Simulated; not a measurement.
Species: Cm5+. Configuration: [Rn] 5f5. Method: scalar-relativistic Kohn-Sham, PBE, spin-unpolarised, spherical densities, finite nucleus; Fermi nuclear charge, rms radius 5.8153 fm; computed with a radial shooting solver on a logarithmic mesh with Libxc functionals.

X-ray form factor f0, the Fourier transform of the density (f0(0) = 91):

| sin(theta)/lambda (1/angstrom) | f0 (electrons) |
|---|---|
| 0.05 | 90.222 |
| 0.1 | 88.004 |
| 0.15 | 84.662 |
| 0.2 | 80.616 |
| 0.25 | 76.277 |
| 0.3 | 71.974 |
| 0.4 | 64.192 |
| 0.5 | 57.772 |
| 0.6 | 52.446 |
| 0.8 | 43.905 |
| 1 | 37.346 |
| 1.25 | 31.061 |
| 1.5 | 26.069 |
| 2 | 18.859 |

The calculation behind this took 0.35 s of wall time on one thread (processor not recorded).
